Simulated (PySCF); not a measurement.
Input for PySCF:
```python
from pyscf import gto, scf, dft

mol = gto.Mole()
mol.atom = '''
    Cl    1.92244881   -1.90832571   -0.82010059
    Si    1.35516226    0.01986058   -0.53632054
    Cl    2.56557939    0.78134476    0.90420712
    Si   -0.88689246    0.19528931    0.02396448
    Cl   -1.64091265   -0.72905730    1.66875770
    Cl   -1.28936674    2.17107244    0.23250544
    Cl   -1.94338279   -0.49221647   -1.56342937
'''
mol.basis = 'def2-svp'
mol.charge = 1
mol.verbose = 4
mol.build()

mf = dft.RKS(mol)
mf.xc = 'b3lyp'
mf = mf.density_fit(auxbasis='def2-universal-jkfit')
mf.kernel()
```

Q: What is the computed nuclear repulsion energy (DF-B3LYP/def2-SVP (PySCF))?

A: 916.5142 Eh

Q: Estimate the total energy that DF-B3LYP/def2-SVP returns for this input.

A: -2879.073951 Ha

Q: What HOMO energy does DF-B3LYP/def2-SVP give?

A: -13.15 eV

Q: Estimate the HOMO-LUMO gap that DF-B3LYP/def2-SVP returns for this input.

A: 2.75 eV
